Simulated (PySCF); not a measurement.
**Polarisability and C₆ of Am⁸⁸⁺ (americium, charge +88)**

[He] 2s2 2p3, high-spin 4S determinant. Computed with PySCF 2.14 in an even-tempered Gaussian basis (18 s from 80 bohr⁻², ratio 2.2; 13 p from 100 bohr⁻², ratio 2.2; 5 d from 380 bohr⁻², ratio 2.4; 5 f from 570 bohr⁻², ratio 2.4; 4 g from 860 bohr⁻², ratio 2.4), with scalar relativity by spin-free X2C-1e. Coupled (time-dependent) response in atomic units; α is the mean over directions.

```tsv
method	mean α (bohr³)	C₆ (like pair)	S(−4)
UHF	1.660e-05	5.755e-08	5.277e-10
PBE0	1.655e-05	5.746e-08	5.218e-10
```

S(−4) is the Cauchy moment in α(ω) = α(0) + S(−4) ω² + …

α(iu) at UHF:

```csv
u (hartree),α(iu) (bohr³)
0,1.660e-05
30.0,1.614e-05
60.0,1.497e-05
120,1.206e-05
180,9.748e-06
240,8.204e-06
300,7.149e-06
450,5.510e-06
600,4.457e-06
900,3.047e-06
1500,1.588e-06
```

For an ion, C₆ is the dispersion term alone; charge-induced terms of lower order in 1/R come first.

Spin-orbit coupling, which splits the p, d and f shells strongly at this Z, is absent. Spin-orbit coupling is strong in this species (close to jj coupling), so the high-spin LS determinant is a model state, not a physical level.
